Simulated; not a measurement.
Relaxation of C3H5Al (intended: SMILES [AlH2][C]1=CC1; torsions set: H5-Al1-C2-C4 = -120 deg). Method: PBE0/def2-TZVP, restricted.

Input:
```yaml
crystal:
  periodic: [false, false, false]
  atoms:
    - { symbol: Al, position_ang: [1.9419, -0.0055, -0.0547] }
    - { symbol: C, position_ang: [-0.0233, 0.0379, -0.0581] }
    - { symbol: C, position_ang: [-1.2777, 0.4521, -0.6592] }
    - { symbol: C, position_ang: [-1.2519, -0.3068, 0.5162] }
    - { symbol: H, position_ang: [2.7691, 1.3586, 0.0149] }
    - { symbol: H, position_ang: [2.7085, -1.4047, -0.1216] }
    - { symbol: H, position_ang: [-1.8254, 0.9675, -1.4401] }
    - { symbol: H, position_ang: [-1.5033, 0.2698, 1.4299] }
    - { symbol: H, position_ang: [-1.5377, -1.369, 0.3725] }
basis:
  gaussian: { orbitals: def2-TZVP }
hamiltonian:
  xc: pbe0
magnetization:
  spin_polarized: false
relax:
  f_tol: 0.004
  max_steps: 150
  escape_saddle: false
```

Output:

```
[...]
these checks for a lower state are left out or cut short: starts, cluster_reference, orbital_swaps, neighbouring_geometries, increment
integrals: 0.07 GiB planned
1039 factors; their error is unknown
mean field: 0.65 GiB planned
mean field -9780.72654256 eV, -359.4350708245 hartree, gradient 1.6e-5 eV, S^2 0.000000; 0 other end points of the search recorded, 0 dependent functions left out
the calculation of the forces begins
reference -9780.72657798 eV, -359.4350721262 hartree; 18, 18 occupied and 142, 142 virtual orbitals, 1039 factors
relax step  18: F+E_penalty+E_count = -9780.72654256 eV  Δ(F+E_penalty+E_count) = -6.345e-4 eV  max|allowed force component| = 3.290e-2 eV/Å  Δτ_max = 0.0426 Å  (31 SCF iters, accepted)
these checks for a lower state are left out or cut short: starts, cluster_reference, orbital_swaps, neighbouring_geometries, increment
integrals: 0.07 GiB planned
1039 factors; their error is unknown
mean field: 0.65 GiB planned
mean field -9780.72705825 eV, -359.4350897759 hartree, gradient 1.6e-5 eV, S^2 0.000000; 0 other end points of the search recorded, 0 dependent functions left out
the calculation of the forces begins
reference -9780.72709366 eV, -359.4350910770 hartree; 18, 18 occupied and 142, 142 virtual orbitals, 1039 factors
relax step  19: F+E_penalty+E_count = -9780.72705825 eV  Δ(F+E_penalty+E_count) = -5.157e-4 eV  max|allowed force component| = 3.605e-2 eV/Å  Δτ_max = 0.0678 Å  (30 SCF iters, accepted)
these checks for a lower state are left out or cut short: starts, cluster_reference, orbital_swaps, neighbouring_geometries, increment
integrals: 0.07 GiB planned
1039 factors; their error is unknown
mean field: 0.65 GiB planned
mean field -9780.72738242 eV, -359.4351016888 hartree, gradient 1.6e-5 eV, S^2 0.000000; 0 other end points of the search recorded, 0 dependent functions left out
the calculation of the forces begins
reference -9780.72741783 eV, -359.4351029902 hartree; 18, 18 occupied and 142, 142 virtual orbitals, 1039 factors
relax step  20: F+E_penalty+E_count = -9780.72738242 eV  Δ(F+E_penalty+E_count) = -3.242e-4 eV  max|allowed force component| = 4.353e-2 eV/Å  Δτ_max = 0.0606 Å  (30 SCF iters, accepted)
these checks for a lower state are left out or cut short: starts, cluster_reference, orbital_swaps, neighbouring_geometries, increment
integrals: 0.07 GiB planned
1039 factors; their error is unknown
mean field: 0.65 GiB planned
mean field -9780.72765408 eV, -359.4351116723 hartree, gradient 1.7e-5 eV, S^2 0.000000; 0 other end points of the search recorded, 0 dependent functions left out
the calculation of the forces begins
reference -9780.72768950 eV, -359.4351129737 hartree; 18, 18 occupied and 142, 142 virtual orbitals, 1039 factors
relax step  21: F+E_penalty+E_count = -9780.72765408 eV  Δ(F+E_penalty+E_count) = -2.717e-4 eV  max|allowed force component| = 3.810e-2 eV/Å  Δτ_max = 0.0258 Å  (31 SCF iters, accepted)
these checks for a lower state are left out or cut short: starts, cluster_reference, orbital_swaps, neighbouring_geometries, increment
integrals: 0.07 GiB planned
1039 factors; their error is unknown
mean field: 0.65 GiB planned
mean field evaluation 160: about -9780.7275 eV, gradient 4.5e-1 eV
mean field -9780.72778081 eV, -359.4351163294 hartree, gradient 1.8e-5 eV, S^2 0.000000; 0 other end points of the search recorded, 0 dependent functions left out
the calculation of the forces begins
reference -9780.72781623 eV, -359.4351176309 hartree; 18, 18 occupied and 142, 142 virtual orbitals, 1039 factors
relax step  22: F+E_penalty+E_count = -9780.72778081 eV  Δ(F+E_penalty+E_count) = -1.267e-4 eV  max|allowed force component| = 3.832e-2 eV/Å  Δτ_max = 0.0685 Å  (31 SCF iters, accepted)
these checks for a lower state are left out or cut short: starts, cluster_reference, orbital_swaps, neighbouring_geometries, increment
integrals: 0.07 GiB planned
1039 factors; their error is unknown
mean field: 0.65 GiB planned
mean field -9780.72800230 eV, -359.4351244690 hartree, gradient 1.7e-5 eV, S^2 0.000000; 0 other end points of the search recorded, 0 dependent functions left out
the calculation of the forces begins
reference -9780.72803772 eV, -359.4351257705 hartree; 18, 18 occupied and 142, 142 virtual orbitals, 1039 factors
relax step  23: F+E_penalty+E_count = -9780.72800230 eV  Δ(F+E_penalty+E_count) = -2.215e-4 eV  max|allowed force component| = 2.794e-2 eV/Å  Δτ_max = 0.0160 Å  (32 SCF iters, accepted)
these checks for a lower state are left out or cut short: starts, cluster_reference, orbital_swaps, neighbouring_geometries, increment
integrals: 0.07 GiB planned
1039 factors; their error is unknown
mean field: 0.65 GiB planned
mean field -9780.72784271 eV, -359.4351186043 hartree, gradient 1.7e-5 eV, S^2 0.000000; 0 other end points of the search recorded, 0 dependent functions left out
the calculation of the forces begins
reference -9780.72787813 eV, -359.4351199057 hartree; 18, 18 occupied and 142, 142 virtual orbitals, 1039 factors
relax step  24: F+E_penalty+E_count = -9780.72784271 eV  Δ(F+E_penalty+E_count) = +1.596e-4 eV  max|allowed force component| = 8.017e-2 eV/Å  Δτ_max = 0.0152 Å  (32 SCF iters, rejected (line search))
these checks for a lower state are left out or cut short: starts, cluster_reference, orbital_swaps, neighbouring_geometries, increment
integrals: 0.07 GiB planned
1039 factors; their error is unknown
mean field: 0.65 GiB planned
mean field -9780.72800973 eV, -359.4351247422 hartree, gradient 1.7e-5 eV, S^2 0.000000; 0 other end points of the search recorded, 0 dependent functions left out
the calculation of the forces begins
reference -9780.72804514 eV, -359.4351260433 hartree; 18, 18 occupied and 142, 142 virtual orbitals, 1039 factors
relax step  25: F+E_penalty+E_count = -9780.72800973 eV  Δ(F+E_penalty+E_count) = -7.434e-6 eV  max|allowed force component| = 5.317e-2 eV/Å  Δτ_max = 0.0076 Å  (32 SCF iters, accepted)
these checks for a lower state are left out or cut short: starts, cluster_reference, orbital_swaps, neighbouring_geometries, increment
integrals: 0.07 GiB planned
1039 factors; their error is unknown
mean field: 0.65 GiB planned
mean field evaluation 192: about -9780.7281 eV, gradient 1.7e-5 eV
mean field -9780.72808162 eV, -359.4351273838 hartree, gradient 1.7e-5 eV, S^2 0.000000; 0 other end points of the search recorded, 0 dependent functions left out
the calculation of the forces begins
reference -9780.72811703 eV, -359.4351286854 hartree; 18, 18 occupied and 142, 142 virtual orbitals, 1039 factors
relax step  26: F+E_penalty+E_count = -9780.72808162 eV  Δ(F+E_penalty+E_count) = -7.188e-5 eV  max|allowed force component| = 2.698e-2 eV/Å  Δτ_max = 0.0028 Å  (32 SCF iters, accepted)
these checks for a lower state are left out or cut short: starts, cluster_reference, orbital_swaps, neighbouring_geometries, increment
integrals: 0.07 GiB planned
1039 factors; their error is unknown
mean field: 0.65 GiB planned
mean field -9780.72809108 eV, -359.4351277316 hartree, gradient 1.7e-5 eV, S^2 0.000000; 0 other end points of the search recorded, 0 dependent functions left out
the calculation of the forces begins
reference -9780.72812650 eV, -359.4351290332 hartree; 18, 18 occupied and 142, 142 virtual orbitals, 1039 factors
relax step  27: F+E_penalty+E_count = -9780.72809108 eV  Δ(F+E_penalty+E_count) = -9.465e-6 eV  max|allowed force component| = 2.881e-3 eV/Å  Δτ_max = 0.0011 Å  (32 SCF iters, accepted)
integrals: 0.07 GiB planned
1039 factors; their error is unknown
mean field: 0.65 GiB planned
mean field -9780.72809108 eV, -359.4351277316 hartree, gradient 1.7e-5 eV, S^2 0.000000; 1 other end points of the search recorded, 0 dependent functions left out
the calculation of the forces begins
reference -9780.72812650 eV, -359.4351290332 hartree; 18, 18 occupied and 142, 142 virtual orbitals, 1039 factors
Total energy: -9780.72812650 eV, -359.4351290332 hartree
Atom 0 at     1.918737     0.028175    -0.098237 Å, force     0.000474    -0.000112     0.000173 eV/Å
Atom 1 at     0.002548     0.086253    -0.068726 Å, force     0.000368    -0.000906     0.002881 eV/Å
Atom 2 at    -1.101123     0.649922    -0.475827 Å, force    -0.002139    -0.001833    -0.000800 eV/Å
Atom 3 at    -1.330453    -0.481184     0.437099 Å, force     0.001849     0.001403    -0.001321 eV/Å
Atom 4 at     2.698761     1.095160    -0.973060 Å, force    -0.000336     0.000093    -0.000303 eV/Å
Atom 5 at     2.688410    -1.071662     0.741585 Å, force     0.000134    -0.000207     0.000197 eV/Å
Atom 6 at    -1.560146     1.420754    -1.074607 Å, force    -0.000591     0.000557    -0.000075 eV/Å
Atom 7 at    -1.630408    -0.294538     1.467765 Å, force     0.000866    -0.000169    -0.000242 eV/Å
Atom 8 at    -1.686126    -1.432980     0.043809 Å, force    -0.000624     0.001174    -0.000509 eV/Å
Dipole moment:    -0.115023     0.078355    -0.058223 e Å
```

Vibrations at the relaxed geometry, end of the output:

```
Atom 0 at     1.918737     0.028175    -0.098237 Å, force     0.000419    -0.000057     0.000112 eV/Å
Atom 1 at     0.002548     0.086253    -0.068726 Å, force     0.000256    -0.000917     0.002914 eV/Å
Atom 2 at    -1.101123     0.649922    -0.475827 Å, force    -0.002027    -0.001882    -0.000770 eV/Å
Atom 3 at    -1.330453    -0.481184     0.437099 Å, force     0.001859     0.001445    -0.001361 eV/Å
Atom 4 at     2.698761     1.095160    -0.973060 Å, force    -0.000326     0.000074    -0.000286 eV/Å
Atom 5 at     2.688410    -1.071662     0.741585 Å, force     0.000138    -0.000211     0.000207 eV/Å
Atom 6 at    -1.560146     1.420754    -1.074607 Å, force    -0.000579     0.000561    -0.000078 eV/Å
Atom 7 at    -1.630408    -0.294538     1.467765 Å, force     0.000875    -0.000178    -0.000234 eV/Å
Atom 8 at    -1.686126    -1.432980     0.043809 Å, force    -0.000616     0.001166    -0.000504 eV/Å
Dipole moment:    -0.115022     0.078356    -0.058223 e Å
Vibrations: 64.38 155.12 198.09 469.47 541.79 606.14 767.43 781.99 885.45 978.27 1005.13 1052.00 1089.61 1178.24 1509.54 1740.67 1929.45 1939.06 3069.30 3135.19 3266.31 cm⁻¹, zero-point energy 1.634275 eV
```

Outcome: the intended bonds are there; minimum. The multiplicity was held at 1; other spin states were not compared, and one may lie lower. Bonds are judged by distance (1.2 times the sum of covalent radii, 1.32 for bridging hydrogen, 1.5 where pieces are held stiffly; atoms across a flat four-ring of two O, N, S or halogen bridges, and doubly bridged s-block atoms, are not joined).
